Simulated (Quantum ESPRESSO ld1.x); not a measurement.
Results of a calculation; reference values are marked as such.
Ge3+, configuration [Ar] 3d10 4s1 (the NIST ground configuration). Level of theory: Dirac Kohn-Sham, PW91, spin-unpolarised, spherical densities, point nucleus (ld1.x of Quantum ESPRESSO 7.5).

Normalised radial functions P(r) = r R(r) (large component), r in bohr:

```
   r/bohr * 2p1/2, o 2p3/2, + 3p1/2 (the largest magnitude, 2.26, reaches the edge; | marks zero, & curves that meet)
 0.003022                             &
 0.004473                             &
 0.006619                             &*
 0.009796                             +&
   0.0145                             |+&
  0.02146                             | + &
  0.03175                             |  +   &
  0.04699                             |    +      o*
  0.07011                             |      +           &
   0.1038                             |        +               &
   0.1535                             |      +                   &
   0.2272                             +                    *o
   0.3363                   +         |          &
   0.4977             +               |  &
   0.7366                +            &
     1.09                      +      &
    1.613                           + &
    2.388                             &
    3.562                             &
    5.271                             &
```

2p1/2: eigenvalue -1254.3 eV, 0 radial nodes, <r> = 0.181 bohr, 90 % of the charge inside 0.297 bohr. 2p3/2: eigenvalue -1222.4 eV, 0 radial nodes, <r> = 0.185 bohr, 90 % of the charge inside 0.302 bohr. 3p1/2: eigenvalue -152.58 eV, 1 radial node at r = 0.228 bohr, <r> = 0.639 bohr, 90 % of the charge inside 0.983 bohr.

Time and hardware: the run behind this needed 1.4 s of wall time on one thread (processor not recorded).
